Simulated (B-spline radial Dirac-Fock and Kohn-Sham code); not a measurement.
## Bk⁴⁺: non-radiative channels of the 4d3/2 vacancy

System: Bk⁴⁺ in the configuration [Rn] 5f7.

Input of the calculation (task.json; shells as n, l, electrons):

```json
{"items": [{
  "Z": 97,
  "q": 4,
  "cfg": [[1, 0, 2], [2, 0, 2], [2, 1, 6], [3, 0, 2], [3, 1, 6], [3, 2, 10], [4, 0, 2], [4, 1, 6], [4, 2, 10], [4, 3, 14], [5, 0, 2], [5, 1, 6], [5, 2, 10], [5, 3, 7], [6, 0, 2], [6, 1, 6]],
  "A": 247,
  "rrms": 5.8153,
  "do": ["binding", "quiet", "decay"],
  "holes": ["K", "L1", "L2", "L3", "M1", "M2", "M3", "M4", "M5", "N1", "N2", "N3", "N4", "N5", "N6", "N7"]
}]}
```

Launch: `python xray_run.py task.json out`

The computed values come from a radial B-spline solver: independent-particle radiative and Coulomb Auger rates from relativistic LDA hole-state orbitals, with Dirac-Fock energies. Kinetic energies are configuration averages from the vacuum level; the two-hole energies are estimated from single-hole states.

| transition | kinetic energy (eV) | width (meV) | share (%) |
| --- | --- | --- | --- |
| N4-N6O2 | 36.89 | 753 | 12.8 |
| N4-N7O2 | 51.53 | 111 | 1.9 |
| N4-N6O3 | 116.8 | 873 | 14.8 |
| N4-N7O3 | 131.8 | 56.8 | 1.0 |
| N4-N6O4 | 234.8 | 870 | 14.7 |
| N4-N6O5 | 246.9 | 909 | 15.4 |
| N4-N7O4 | 249.4 | 920 | 15.6 |
| N4-N7O5 | 261.9 | 38.3 | 0.6 |
| N4-N6P1 | 322.3 | 172 | 2.9 |
| N4-O1O4 | 344.8 | 80.9 | 1.4 |
| N4-N6P2 | 349.5 | 135 | 2.3 |
| N4-N6P3 | 365.4 | 140 | 2.4 |
| N4-N6O6 | 373.2 | 44.8 | 0.8 |
| N4-N6O7 | 374.8 | 41.1 | 0.7 |
| N4-O2O4 | 424.3 | 58.9 | 1.0 |
| N4-O3O4 | 500.6 | 121 | 2.0 |
| N4-O4O4 | 617.4 | 79.9 | 1.4 |
| N4-O4O5 | 629.0 | 156 | 2.6 |
| N4-O4P3 | 745.1 | 20.6 | 0.3 |
| N4-O4O6 | 754.6 | 44.4 | 0.8 |
| N4-O4O7 | 755.5 | 61.7 | 1.0 |

Coster-Kronig rates are the weakest part of this model and often come out 1.5 to 2.5 times too large. The listed channels hold 96 % of the non-radiative rate. Summed by principal shells, of 5.90 eV in all: NNO 78.6 %, NOO 12.3 %, NNP 8.1 %, NOP 1.0 %.
